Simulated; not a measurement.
Reactions of C3H4S, SMILES `C#CCS`.

Isolated molecules relaxed with PBE0-D4/def2-TZVP; ΔE leaves out vibrations. CCSD(T)/CBS adds triple-zeta CCSD(T) − MP2 to the extrapolated MP2 energy (def2 sets, frozen cores). This one scheme is used for every species, atoms too. DFT in def2-TZVPP. B3LYP here is the variant with VWN-RPA as its local correlation; programs differ in this. Open shells (•) are unrestricted, without spin–orbit coupling. Spin–orbit coupling would lower the free atoms: a little for C, S. Elements past krypton have def2 core potentials. Bonds to Sn are less sure, by a few kJ/mol each and by 10 to 20 or more in all where they break to atoms, as the def2 sets lack core-valence functions. Each species was taken in one conformer, which may not be the lowest.

```
                                          reaction  B3LYP-D4 (kJ/mol)  CCSD/CBS(def2) (kJ/mol)
               `C#CCS` + `O=CO` → `C#CCOC=O` + H₂S                 26                       29
                        `C#CCS` → 3 C• + 4 H• + S•               3169                     3107
                 `C#CCS` + `OCF` → `C#CCOCF` + H₂S                 19                       22
                                `C#CCS` → `C=C=CS`                -29                       -8
                                 `C#CCS` → `C#CSC`                 -6                        1
`C#CCS` + `[OH][SnH3]` → `SC[O][SnH3]` + acetylene                 37                       40
              `C#CCS` → `C#CS` + `[CH2]` (triplet)                426                      427
                                `C#CCS` → `C=CC=S`                -92                      -75
        `C#CCS` + `[SnH4]` → `C#[C][SnH3]` + CH₃SH                -38                      -50
    `C#CCS` + `C[SiH2]BS` → `C#CSB[SiH2]C` + CH₃SH                 55                       61
```

Give the CCSD(T)/CBS values in the same order. (Best estimate.)

The program gave: 28, 3166, 22, -11, -1, 37, 436, -81, -50, 46 kJ/mol.

Largest T1 diagnostic: 0.016, for `C=CC=S`.

Wall-clock times of runs on species here (3 to 13 atoms): PBE0-D4/def2-TZVPP single point (19 runs), 0.25 to 6 s each on 2 to 4 threads; B3LYP-D4/def2-TZVPP single point (19 runs), 0.25 to 9 s each on 2 to 4 threads; PBE0-D4/def2-TZVP relaxation (19 runs), 0.6 to 74 s each on 2 to 4 threads, plus one NVIDIA H100 GPU for one of the runs; PBE0-D4/def2-TZVP vibrational analysis (16 runs), 1.9 s to 4.9 min each on 2 to 4 threads. They ran on various AMD EPYC, Arm Neoverse and Intel Xeon processors (where recorded). Some hosts and some GPUs were shared with other jobs. The program was a development build.
